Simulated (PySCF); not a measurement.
C3H13ClSi4.
Numbering: `[CH3:1][C@@H:2]([Cl:3])[CH2:4][SiH:5]1[SiH2:6][SiH2:7][SiH2:8]1`

Structure used (GFN2-xTB), in Å, numbered top down from 1:
```xyz
21
C3H13ClSi4 angstrom
C     -3.2151   -0.3143   -0.2495
C     -1.7220   -0.4421   -0.0013
Cl    -0.8554    0.0213   -1.5125
C     -1.2259    0.4113    1.1438
Si     0.6897    0.4026    1.3328
Si     1.7932   -1.5051    0.4696
Si     2.8629   -0.1401   -1.1241
Si     1.8674    1.7778   -0.1867
H     -3.5229   -0.9269   -1.0940
H     -3.7577   -0.6426    0.6352
H     -3.4779    0.7214   -0.4551
H     -1.4535   -1.4892    0.1638
H     -1.6987    0.0395    2.0545
H     -1.5788    1.4344    1.0026
H      0.8369    0.7008    2.7741
H      2.6775   -2.1778    1.4326
H      0.9600   -2.6160   -0.0163
H      2.5529   -0.4286   -2.5291
H      4.3332   -0.1774   -1.1011
H      2.8176    2.6873    0.4738
H      1.1077    2.6806   -1.0591
```

Probes without a nucleus sit at each ring's centroid and 1 Å off its mean plane on both sides; NICS is minus the shielding there, NICSzz its component along the normal. Level: GIAO PBE0/pcSseg-1 (PySCF, non-relativistic, gas phase) on the GFN2-xTB geometry, one conformer.

Ring bond lengths (Å), with Mayer bond orders in brackets: Si5–Si6 2.367 (0.87), Si6–Si7 2.355 (0.86), Si7–Si8 2.355 (0.86), Si8–Si5 2.364 (0.86).

Task: What do the NICS probes read (ppm)?

Result: 
| ring | type | NICS(0) | NICS(1), two faces | NICS(1)zz, two faces | rms pucker (Å) | centre to ring atoms, mean (Å) |
| --- | --- | --- | --- | --- | --- | --- |
| Si5–Si6–Si7–Si8 | 4-membered ring with 4 Si; formal bonds all single | 2.5 | -0.7 / -0.5 | 5.6 / 2.1 | 0.03 | 1.67 |

Task: What can be read from them?

Result: 
- Si5–Si6–Si7–Si8: mean NICS(1)zz 3.8 ppm, deshielded. Si5, Si6, Si7, Si8 have four or more neighbours; no verdict on aromaticity is drawn. The two faces differ by 3.5 ppm, so no symmetry operation interchanges them.

Task: Give the inner angles of the rings and the Hirshfeld charges of the ring atoms.

Result: 
- Si5–Si6–Si7–Si8: Si5 90.1° (+0.168 e), Si6 89.5° (+0.127 e), Si7 90.6° (+0.134 e), Si8 89.6° (+0.124 e); sum 359.8° against 360° for a flat convex ring.

Hardware: Arm Neoverse N1, one thread, no GPU, shared host. Cost: 2.1 min wall (grids of density and orbitals included), 1.1 GiB resident at most. This is the whole shielding run at PBE0/pcSseg-1, SCF included.
